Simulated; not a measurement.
Geometry optimisation, DFT PBE, scalar-relativistic, plane waves, PAW.

Input file:

```yaml
crystal:
  lattice:
    - [5.784133, 0.0, 0.0]
    - [2.892067, 5.009207, 0.0]
    - [0.0, 0.0, 16.722725]
  atoms:
    - { symbol: Ag, position: [0.16666668, 0.16666665, 0.05979887] }
    - { symbol: Ag, position: [0.66666672, 0.16666665, 0.05979887] }
    - { symbol: Ag, position: [0.16666668, 0.6666666, 0.05979887] }
    - { symbol: Ag, position: [0.66666672, 0.6666666, 0.05979887] }
    - { symbol: Ag, position: [-0.16666668, 0.3333333, 0.20100567] }
    - { symbol: Ag, position: [0.33333336, 0.3333333, 0.20100567] }
    - { symbol: Ag, position: [-0.16666668, 0.83333325, 0.20100567] }
    - { symbol: Ag, position: [0.33333336, 0.83333325, 0.20100567] }
    - { symbol: Ag, position: [0.0, 0.0, 0.34221248] }
    - { symbol: Ag, position: [0.50000004, 0.0, 0.34221248] }
    - { symbol: Ag, position: [0.0, 0.49999995, 0.34221248] }
    - { symbol: Ag, position: [0.50000004, 0.49999995, 0.34221248] }
    - { symbol: "N", position: [0.25000002, 0.49999995, 0.44207659] }
    - { symbol: H, position: [0.8333334, 0.3333333, 0.38287571] }
    - { symbol: H, position: [0.4097057, 0.42039947, 0.48991568] }
basis:
  ecutwfc: 420.0
kpoints:
  mp_grid: { grid: [3, 3, 1] }
hamiltonian:
  xc: pbe
scf:
  occupations: { method: gaussian, width: 0.15 }
  lower_state_search: "off"
relax:
  f_tol: 0.03
  max_steps: 60
  adjacent_minimum: "off"
  constraints: [{ sites: [0, 1, 2, 3] }]
output:
  write_density: true
  write_potential: true
  elf: true
  volumetric_format: npy
```

Command:

```bash
$ dft run input.yaml --threads 4 --pin off --max-ram 10240MiB --backend cpu --events-out ev --progress --plain --runs-dir out
```

**Question.** Where does it end, and by what steps?

**Answer.** The forces met the threshold. The force dipped under the threshold on the way, but the program's further checks kept it going. Limits of this set-up: coarse k mesh, thin slab, slab without dipole correction, odd electron count without spin, a typed lattice constant that wasn't relaxed here. After 11 steps the energy has fallen by 1.083 eV; Ag9 moved furthest, 1.23 Å. Joined: Ag9–N13 (3.01 → 2.05 Å).

```csv
step,energy less start (eV),largest force component (eV/Å),accepted
0,0.0000,1.990,yes
1,-0.3853,1.359,yes
2,-0.6230,0.632,yes
3,-0.8064,0.376,yes
4,-0.9137,0.273,yes
5,-0.9797,0.227,yes
6,-1.0105,0.120,yes
7,-1.0403,0.192,yes
8,-1.0695,0.121,yes
9,-1.0820,0.065,yes
10,-1.0827,0.013,yes
11,-1.0827,0.013,yes
```

```xyz
15
Lattice="5.7841 0.0000 0.0000 2.8921 5.0092 0.0000 0.0000 0.0000 16.7227" Properties=species:S:1:pos:R:3
Ag 1.446 0.835 1.000
Ag 4.338 0.835 1.000
Ag 2.892 3.339 1.000
Ag 5.784 3.339 1.000
Ag 0.001 1.661 3.513
Ag 2.893 1.678 3.462
Ag 1.457 4.169 3.526
Ag 4.330 4.169 3.527
Ag 0.003 0.142 6.944
Ag 2.894 -0.022 5.833
Ag 1.408 2.443 5.875
Ag 4.382 2.442 5.876
N 2.895 3.127 7.258
H 5.788 1.858 7.022
H 2.894 2.733 8.201
```

Whether the end is a true minimum wasn't checked by a vibrational analysis.

Time of the run: 74 s on 4 threads of Intel(R) Xeon(R) Platinum 8488C (Sapphire Rapids), on a shared host, peak memory 1.8 GiB.
